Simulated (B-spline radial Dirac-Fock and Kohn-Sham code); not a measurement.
**How core holes in Es³⁺ decay**

System: the Es³⁺ ion, configuration 1s2 2s2 2p6 3s2 3p6 3d10 4s2 4p6 4d10 4f14 5s2 5p6 5d10 5f10 6s2 6p6.

The run's input, task.json:

```json
{"items": [{
  "Z": 99,
  "q": 3,
  "cfg": [[1, 0, 2], [2, 0, 2], [2, 1, 6], [3, 0, 2], [3, 1, 6], [3, 2, 10], [4, 0, 2], [4, 1, 6], [4, 2, 10], [4, 3, 14], [5, 0, 2], [5, 1, 6], [5, 2, 10], [5, 3, 10], [6, 0, 2], [6, 1, 6]],
  "A": 252,
  "rrms": 5.8505,
  "do": ["binding", "quiet", "decay"],
  "holes": ["K", "L1", "L2", "L3", "M1", "M2", "M3", "M4", "M5", "N1", "N2", "N3", "N4", "N5", "N6", "N7"]
}]}
```

Launch: `python xray_run.py task.json out`

Method: independent-particle radiative and Coulomb Auger rates from relativistic LDA hole-state orbitals, with Dirac-Fock energies. Computed with an atomic code on a B-spline grid.

Partial widths are in eV. Coster-Kronig decay leaves a hole in the same principal shell; its rates are the weakest part of the model, often 1.5 to 2.5 times too large and more for N holes. Holes without an open Auger channel, or with an unreliable SCF state, are not listed.

```tsv
hole	radiative	Auger	Coster-Kronig	total	fluorescence yield	lifetime (fs)
1s	122	2.36	0	124	0.981	0.00531
2s	3.60	2.35	11.4	17.3	0.207	0.0380
2p1/2	6.11	3.15	2.70	12.0	0.511	0.0550
2p3/2	5.04	4.99	0	10.0	0.503	0.0657
3s	0.184	1.83	18.0	20.0	0.00917	0.0329
3p1/2	0.193	1.93	13.7	15.8	0.0122	0.0416
3p3/2	0.218	2.86	8.79	11.9	0.0184	0.0554
3d3/2	0.298	3.96	0.429	4.69	?	?
3d5/2	0.273	4.27	0	4.54	0.0600	0.145
4s	0.0124	0.582	13.7	14.3	0.000862	0.0459
4p1/2	0.0147	0.626	11.5	12.1	0.00122	0.0543
4p3/2	0.0100	0.723	8.50	9.23	0.00108	0.0713
4d3/2	0.00694	0.859	5.25	6.12	0.00113	0.108
4d5/2	0.00536	0.983	5.75	6.74	0.000794	0.0976
4f5/2	0.000240	0.704	0	0.704	0.000341	0.934
4f7/2	0.000213	0.785	0	0.785	0.000271	0.838
```

Q: What are the fluorescence yield and the lifetime of the 3d3/2 hole?

A: The yield is the radiative width over the total, 0.0636, and the lifetime is ħ/Γ = 0.140 fs.
